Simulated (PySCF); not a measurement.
## Dipole response of Ra (radium, neutral)

[Rn] 7s2, closed-shell 1S. Computed with PySCF 2.14 in ANO-RCC-VTZP, with the spin-free X2C one-electron Hamiltonian (Gaussian nucleus). Coupled (time-dependent) response in atomic units; α is the mean over directions. The basis has no added diffuse functions, which lowers α and C₆.

```
method  mean α (bohr³)  C₆ (like pair)  S(−4)
  PBE0           256.0            5161  26640
```

S(−4) is the Cauchy moment in α(ω) = α(0) + S(−4) ω² + …

Reference α: 246 ± 4 bohr³ (recommended; Schwerdtfeger and Nagle, table of static dipole polarizabilities (2023 update)).

α(iu) at PBE0:

```tsv
u (hartree)	α(iu) (bohr³)
0	256.0
0.0500	203.7
0.100	129.0
0.200	57.69
0.300	33.93
0.500	17.94
0.750	10.99
1.00	7.677
1.50	4.488
2.00	3.000
3.00	1.651
5.00	0.7354
```

Spin-orbit coupling, which splits the p, d and f shells strongly at this Z, is absent.
